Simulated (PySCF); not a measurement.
C2H7AlCl2O2 (SMILES COC.[OH][Al]([Cl])[Cl]), singlet, geometry from GFN2-xTB (such geometries of metal compounds can be far from the true shape); SA2-CASSCF(6,6)/STO-3G (PySCF).

The PySCF input:
```python
from pyscf import gto, scf, mcscf
import numpy

mol = gto.Mole()
mol.atom = '''
    Al   -0.048193    0.673108    0.043906
    Cl    2.010357    0.719100   -0.063213
    Cl   -0.941105    0.631349    1.895617
    O    -0.825283    1.460837   -1.183921
    H    -1.340390    2.040487   -1.720608
    C     0.040196   -1.528512   -1.889774
    O    -0.368090   -1.204852   -0.576764
    C    -0.780375   -2.332211    0.167408
    H    -0.792246   -1.961382   -2.452525
    H     0.357899   -0.598420   -2.356258
    H     0.878471   -2.230672   -1.871819
    H     0.037379   -3.053657    0.256902
    H    -1.639536   -2.810167   -0.313601
    H    -1.064287   -1.977781    1.155931
'''
mol.basis = 'sto-3g'
mol.charge = 0
mol.spin = 0
mol.verbose = 4
mol.build()

mf = scf.RHF(mol)
mf.kernel()
mc = mcscf.CASSCF(mf, 6, 6)
mc.fix_spin_(ss=0.0)
mc = mc.state_average_([0.5, 0.5])
mc.kernel()
```

Write the output that PySCF gives for this input, abridged.


```
PySCF version 2.14.0

[INPUT] verbose = 4
[INPUT] num. atoms = 14
[INPUT] num. electrons = 82
[INPUT] charge = 0
[INPUT] spin (= nelec alpha-beta = 2S) = 0
[INPUT] symmetry False subgroup None
[INPUT] Mole.unit = angstrom
[INPUT] Symbol           X                Y                Z      unit          X                Y                Z       unit  Magmom
[...]
nuclear repulsion = 563.61897283199
number of shells = 34
number of NR pGTOs = 162
number of NR cGTOs = 54
basis = sto-3g
ecp = {}

******** <class 'pyscf.scf.hf.RHF'> ********
method = RHF
initial guess = minao
damping factor = 0
level_shift factor = 0
DIIS = <class 'pyscf.scf.diis.CDIIS'>
diis_start_cycle = 1
diis_space = 8
diis_damp = 0
SCF conv_tol = 1e-09
SCF conv_tol_grad = None
SCF max_cycles = 50
direct_scf = True
direct_scf_tol = 1e-13
Set gradient conv threshold to 3.16228e-05
Initial guess from minao.
init E= -1375.09840771393
[...]
cycle= 1 E= -1374.86903588539  delta_E= 0.229  |g|= 0.582  |ddm|=  4.3
[...]
cycle= 2 E= -1374.98890764896  delta_E= -0.12  |g|= 0.136  |ddm|= 0.97
[...]
cycle= 3 E= -1374.99523460223  delta_E= -0.00633  |g|= 0.0277  |ddm|= 0.213
[...]
cycle= 4 E= -1374.99564231547  delta_E= -0.000408  |g|= 0.00357  |ddm|= 0.0605
[...]
cycle= 5 E= -1374.99564943583  delta_E= -7.12e-06  |g|= 0.00102  |ddm|= 0.00824
[...]
cycle= 6 E= -1374.99565000649  delta_E= -5.71e-07  |g|= 0.000186  |ddm|= 0.00219
[...]
cycle= 7 E= -1374.99565003048  delta_E= -2.4e-08  |g|= 3.14e-05  |ddm|= 0.000538
[...]
cycle= 8 E= -1374.99565003112  delta_E= -6.4e-10  |g|= 6.64e-06  |ddm|= 8.49e-05
[...]
Extra cycle  E= -1374.99565003115  delta_E= -3.07e-11  |g|= 2.67e-06  |ddm|= 1.67e-05
converged SCF energy = -1374.99565003115

******** <class 'pyscf.mcscf.addons.StateAverageCASSCF'> ********
CAS (3e+3e, 6o), ncore = 38, nvir = 10
max_cycle_macro = 50
max_cycle_micro = 4
conv_tol = 1e-07
conv_tol_grad = None
orbital rotation max_stepsize = 0.02
orbital rotation threshold for CI restart = 0.01
augmented hessian ah_max_cycle = 30
augmented hessian ah_conv_tol = 1e-12
augmented hessian ah_linear dependence = 1e-14
augmented hessian ah_level shift = 1e-08
augmented hessian ah_start_tol = 2.5
augmented hessian ah_start_cycle = 3
augmented hessian ah_grad_trust_region = 3
kf_trust_region = 3
kf_interval = 4
ci_response_space = 4
ci_grad_trust_region = 3
with_dep4 0
natorb = False
canonicalization = True
sorting_mo_energy = False
ao2mo_level = 2
internal_rotation = False
******** <class 'pyscf.mcscf.addons.StateAverageSpinPenaltyFCISolver'> ********
max. cycles = 50
conv_tol = 1e-08
davidson only = True
linear dependence = 1e-12
level shift = 0.001
max iter space = 12
nroots = 2
pspace_size = 400
spin = None
State-average over 2 states with weights [0.5, 0.5]
CASCI E = -1374.79705137383  S^2 = 0.0000000
Set conv_tol_grad to 0.000316228
macro iter   1 ( 21 JK    4 micro), CASSCF E = -1374.82882728710  dE = -3.17759133e-02  S^2 = 0.0000000
               |grad[o]|=0.193  |ddm|=0.0732  |maxRot[o]|=0.211
macro iter   2 ( 21 JK    4 micro), CASSCF E = -1374.83495004788  dE = -6.12276077e-03  S^2 = 0.0000000
               |grad[o]|=0.0721  |ddm|=0.0205  |maxRot[o]|=  0.3
macro iter   3 ( 21 JK    4 micro), CASSCF E = -1374.83710881693  dE = -2.15876906e-03  S^2 = 0.0000000
               |grad[o]|=0.0339  |ddm|=0.0225  |maxRot[o]|=0.313
macro iter   4 ( 21 JK    4 micro), CASSCF E = -1374.83909567476  dE = -1.98685782e-03  S^2 = 0.0000000
               |grad[o]|=0.0216  |ddm|=0.0171  |maxRot[o]|=0.313
macro iter   5 ( 21 JK    4 micro), CASSCF E = -1374.84287856022  dE = -3.78288546e-03  S^2 = 0.0000000
               |grad[o]|=0.014  |ddm|=0.0445  |maxRot[o]|=0.285
macro iter   6 ( 21 JK    4 micro), CASSCF E = -1374.85207382439  dE = -9.19526417e-03  S^2 = 0.0000000
               |grad[o]|=0.0134  |ddm|=0.028  |maxRot[o]|=0.302
macro iter   7 ( 21 JK    4 micro), CASSCF E = -1374.86006527776  dE = -7.99145337e-03  S^2 = 0.0000000
[...]
               |grad[o]|=0.00239  |ddm|=0.0041  |maxRot[o]|=0.0105
macro iter  31 ( 21 JK    4 micro), CASSCF E = -1374.86512385975  dE = -1.41722867e-05  S^2 = 0.0000000
               |grad[o]|=0.00237  |ddm|=0.00377  |maxRot[o]|=0.0105
macro iter  32 ( 21 JK    4 micro), CASSCF E = -1374.86513640665  dE = -1.25468939e-05  S^2 = 0.0000000
               |grad[o]|=0.00234  |ddm|=0.00391  |maxRot[o]|=0.0101
macro iter  33 ( 21 JK    4 micro), CASSCF E = -1374.86514972084  dE = -1.33141875e-05  S^2 = 0.0000000
               |grad[o]|=0.00232  |ddm|=0.00342  |maxRot[o]|=0.0106
macro iter  34 ( 21 JK    4 micro), CASSCF E = -1374.86515934178  dE = -9.62094532e-06  S^2 = 0.0000000
               |grad[o]|=0.00228  |ddm|=0.00371  |maxRot[o]|=0.00983
macro iter  35 ( 21 JK    4 micro), CASSCF E = -1374.86517028528  dE = -1.09434961e-05  S^2 = 0.0000000
               |grad[o]|=0.00228  |ddm|=0.00313  |maxRot[o]|=0.0104
macro iter  36 ( 21 JK    4 micro), CASSCF E = -1374.86518146144  dE = -1.11761635e-05  S^2 = 0.0000000
               |grad[o]|=0.00226  |ddm|=0.00307  |maxRot[o]|=0.0108
macro iter  37 ( 21 JK    4 micro), CASSCF E = -1374.86519017761  dE = -8.71616771e-06  S^2 = 0.0000000
               |grad[o]|=0.00223  |ddm|=0.00306  |maxRot[o]|=0.0105
macro iter  38 ( 21 JK    4 micro), CASSCF E = -1374.86520071977  dE = -1.05421564e-05  S^2 = 0.0000000
               |grad[o]|=0.00222  |ddm|=0.00253  |maxRot[o]|=0.0114
macro iter  39 ( 21 JK    4 micro), CASSCF E = -1374.86520811816  dE = -7.39839379e-06  S^2 = 0.0000000
               |grad[o]|=0.00218  |ddm|=0.00296  |maxRot[o]|=0.0104
macro iter  40 ( 21 JK    4 micro), CASSCF E = -1374.86521603971  dE = -7.92154719e-06  S^2 = 0.0000000
               |grad[o]|=0.00219  |ddm|=0.00221  |maxRot[o]|=0.0114
macro iter  41 ( 21 JK    4 micro), CASSCF E = -1374.86522344382  dE = -7.40411065e-06  S^2 = 0.0000000
               |grad[o]|=0.00216  |ddm|=0.00246  |maxRot[o]|=0.0115
macro iter  42 ( 21 JK    4 micro), CASSCF E = -1374.86522999939  dE = -6.55556914e-06  S^2 = 0.0000000
               |grad[o]|=0.00215  |ddm|=0.0018  |maxRot[o]|=0.0125
macro iter  43 ( 21 JK    4 micro), CASSCF E = -1374.86523606933  dE = -6.06994445e-06  S^2 = 0.0000000
               |grad[o]|=0.00212  |ddm|=0.00229  |maxRot[o]|=0.0116
macro iter  44 ( 21 JK    4 micro), CASSCF E = -1374.86524175165  dE = -5.68232326e-06  S^2 = 0.0000000
               |grad[o]|=0.00211  |ddm|=0.0014  |maxRot[o]|=0.0132
macro iter  45 ( 21 JK    4 micro), CASSCF E = -1374.86524514644  dE = -3.39478356e-06  S^2 = 0.0000000
               |grad[o]|=0.00208  |ddm|=0.00195  |maxRot[o]|=0.0123
macro iter  46 ( 21 JK    4 micro), CASSCF E = -1374.86524824351  dE = -3.09707275e-06  S^2 = 0.0000000
               |grad[o]|=0.00209  |ddm|=0.00127  |maxRot[o]|=0.014
macro iter  47 ( 21 JK    4 micro), CASSCF E = -1374.86525101921  dE = -2.77569779e-06  S^2 = 0.0000000
               |grad[o]|=0.00207  |ddm|=0.00145  |maxRot[o]|=0.0135
macro iter  48 ( 21 JK    4 micro), CASSCF E = -1374.86525189304  dE = -8.73835234e-07  S^2 = 0.0000000
               |grad[o]|=0.00206  |ddm|=0.0014  |maxRot[o]|=0.0155
macro iter  49 ( 21 JK    4 micro), CASSCF E = -1374.86525187766  dE =  1.53784185e-08  S^2 = 0.0000000
               |grad[o]|=0.00202  |ddm|=0.0014  |maxRot[o]|=0.0145
macro iter  50 ( 21 JK    4 micro), CASSCF E = -1374.86546145214  dE = -2.09574477e-04  S^2 = 0.0000000
               |grad[o]|=0.00203  |ddm|=0.00179  |maxRot[o]|=0.0587
1-step CASSCF not converged,  50 macro (1050 JK 200 micro) steps
CASSCF canonicalization
Density matrix diagonal elements [1.99056245 1.8569271  1.60571327 0.4801869  0.04444781 0.02216247]
CASSCF energy = -1374.86546145214
CASCI E = -1374.86546145214  E(CI) = -13.2773621237056  S^2 = 0.0000000
CASCI state-averaged energy = -1374.86546145214
CASCI energy for each state
  State 0 weight 0.5  E = -1375.02298182248 S^2 = 0.0000000
  State 1 weight 0.5  E = -1374.7079410818 S^2 = 0.0000000
```

Convergence was not reached.
